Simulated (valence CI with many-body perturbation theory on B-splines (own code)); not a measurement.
Values are calculated unless marked as measured or tabulated.
# A CI+MBPT run for Bh XCIV

The program does CI of the valence electrons with many-body perturbation theory for a frozen closed Dirac-Fock core.

Command, and the settings that its task file holds:

```sh
python run_cv.py task.json out
```

```
atom Bh  Z=107  mass_number=270  rms_radius_fm=5.9733
core [Ne] 3s1
valence 3s2 3p2
avg = 1
basis = S
breit = 1
cap = 10000
capref = 1200
cscale = 1
de = 0.0
dress = 0
eps = 2e-08
extrap = 1
h = 0.27
hh = 1
l2 = 3
lcore = 6
maxit = 60
n2 = 5
natural = 1
nlev = 21
nno = [3, 3, 3, 2, 1]
nroot = 26
nsp = [3, 3, 2, 1, 0]
pt2 = 1
qed = 1
rpa = 1
s1 = 1
s2 = 1
s3 = 1
screen = 1
tol = 2e-05
whole = 1
```

Task: What became of the run, and why?

Result: It gave no result: the perturbation theory needs a core of closed shells. The program said: "the core must hold closed shells only".
